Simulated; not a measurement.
Consider the atomization: `[CH2][Ga]([CH3])[Cl]`• → 2 C• + Cl• + Ga• + 5 H•.

Isolated molecules relaxed with PBE0-D4/def2-TZVP; ΔE leaves out vibrations. CBS: MP2 limit from def2 TZ/QZ plus the TZ coupled-cluster correction, frozen cores. This one scheme is used for every species, atoms too. For atomizations the MP2-based limit and the directly extrapolated one differ by several kJ/mol either way, and by 10 to 25 for some Ge, Se and Sn compounds, so smaller differences from it don't rank the levels. DFT in def2-TZVPP. Open shells (•) are unrestricted, without spin–orbit coupling. Spin–orbit coupling would lower the free atoms: a little for C, Cl; clearly for Ga. Bonds to Ga are less sure, by a few kJ/mol each and by 10 to 20 or more in all where they break to atoms, as the def2 sets lack core-valence functions. Scalar relativity is left out up to krypton.

CCSD(T)/CBS gives +726.8 kcal/mol.

Task: Another level gave +717.0 kcal/mol. Which?
A. r2SCAN0/def2-TZVPP
B. B2PLYP/def2-TZVPP
C. B97M-V/def2-TZVPP
D. r2SCANh-D4/def2-TZVPP

Result: B. B2PLYP 717.0, r2SCAN0 725.5, r2SCANh-D4 730.6, B97M-V 729.2 kcal/mol.

Largest T1 diagnostic among the species: 0.013.

At CCSD(T), def2-SVP lies −35.6 kcal/mol from the extrapolated value and def2-TZVPP −14.1 kcal/mol: correlation converges slowly with the basis, and small sets miss more of it in the bonded molecule than in its fragments. The D4 term adds +6.9 kcal/mol with B3LYP and +3.6 kcal/mol with PBE0; it sums over pairs of atoms, weighted by their polarisabilities, and B3LYP, whose exchange is more repulsive, gets the larger term.

B3LYP here is the variant with VWN-RPA as its local correlation; programs differ in this.

Wall times of runs on species here (9 atoms): PBE0-D4/def2-TZVPP single point, 2.5 s; r2SCANh-D4/def2-TZVPP single point, 4 s; B97M-V/def2-TZVPP single point, 6 s; PBE0-D4/def2-TZVP relaxation, 16 s; PBE0-D4/def2-TZVP vibrational analysis, 76 s; CCSD(T)/def2-TZVPP single point, 2.9 min. They ran on 4 threads of Intel Xeon 6975P-C. The hosts were shared, and the program was a development build.
